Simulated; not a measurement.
The first iterations of a band of BrH + FGeH3 (7 atoms, charge 0, multiplicity 1).

Theory: RKS PBE-D4/def2-SVP.

```
movable images  : 7
climbing image  : yes
spring          : 5.0 eV/Å²
optimiser       : quadratic models (default)
start path      : through a guess of the saddle point
force threshold : 0.03 eV/Å
iteration limit : 60
end points      : relaxed
```

First end point:

```xyz
7
Properties=species:S:1:pos:R:3
Ge 0.396 -0.186 0.006
H 0.782 -0.602 1.443
H 1.591 0.379 -0.797
F -0.724 1.200 0.176
H -0.384 -1.274 -0.765
Br -3.081 -0.103 1.937
H -2.163 0.704 1.152
```

Last end point:

```xyz
7
Properties=species:S:1:pos:R:3
Ge -0.608 0.401 -0.377
H 0.475 -1.296 2.401
H 0.641 1.051 0.255
F -0.869 1.191 -1.922
H -0.556 -1.119 -0.652
Br -2.449 0.860 0.949
H -0.216 -0.971 2.498
```

| iteration | highest image above the first end (eV) | largest band force component (eV/Å) |
| --- | --- | --- |
| 1 | 2.824 | 7.561 |
| 2 | 1.891 | 3.527 |
| 3 | 1.711 | 1.351 |
| 4 | 1.639 | 0.574 |
| 5 | 1.517 | 0.544 |

Task: Does the band converge within its limit, and where does its top end?

Result: The forces met the threshold. It ended after 16 iterations with the highest image 1.547 eV above the first end. A vibrational analysis at the climbing image gives one clearly imaginary mode, 870i cm⁻¹: a first-order saddle point. The orbitals stay closed-shell, which can raise the energy where a bond breaks towards radicals; this wasn't checked here.

Run time: 100 s on 2 threads of Intel(R) Xeon(R) 6975P-C (Granite Rapids), with other jobs on the host, peak memory 0.16 GiB.
